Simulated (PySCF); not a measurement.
The bridging unit E of a isoheterole (benzo[c]) is swapped. Gas-phase values, no solvent. Strings in code marks are SMILES.

These are PBE-D3(BJ)/def2-TZVP // PBE-D3(BJ)/def2-SVP in PySCF 2.14.0 values and carry that method's errors. Excitations are Tamm–Dancoff values on a coarser integration grid. The basis has no diffuse functions, so Rydberg states are missing or too high.

```csv
species,S1–T1 gap (TDA) (eV),adiabatic ionisation energy (no zero-point term) (eV),hole reorganisation energy (four-point) (eV),LUMO (eV),S1 oscillator strength
E = [GeH2] (`[CH]1=c2ccccc2=[CH][GeH2]1`),1.51,…,…,-3.20,…
E = [AlH] (`[CH]1=c2ccccc2=[CH][AlH]1`),1.00,7.06,0.247,-3.64,0.033
E = [GaH] (`[CH]1=c2ccccc2=[CH][GaH]1`),0.90,7.03,…,-3.68,0.023
E = S(=O)(=O) (`O=S1(=O)C=c2ccccc2=C1`),1.28,–,–,-4.11,0.038
E = C(=C) (`c1c2=CC(C=c2ccc1)=C`),0.90,–,–,…,…
E = C(C)(C) (`c1cc2=CC(C)(C)C=c2cc1`),1.56,6.83,0.162,-2.69,0.068
```

### Question
Complete the blanks.

### Answer

- E = [GeH2] (`[CH]1=c2ccccc2=[CH][GeH2]1`), adiabatic ionisation energy (no zero-point term) (eV): 7.15
- E = [GeH2] (`[CH]1=c2ccccc2=[CH][GeH2]1`), hole reorganisation energy (four-point) (eV): 0.201
- E = [GeH2] (`[CH]1=c2ccccc2=[CH][GeH2]1`), S1 oscillator strength: 0.074
- E = [GaH] (`[CH]1=c2ccccc2=[CH][GaH]1`), hole reorganisation energy (four-point) (eV): 0.218
- E = C(=C) (`c1c2=CC(C=c2ccc1)=C`), LUMO (eV): -3.47
- E = C(=C) (`c1c2=CC(C=c2ccc1)=C`), S1 oscillator strength: 0.016
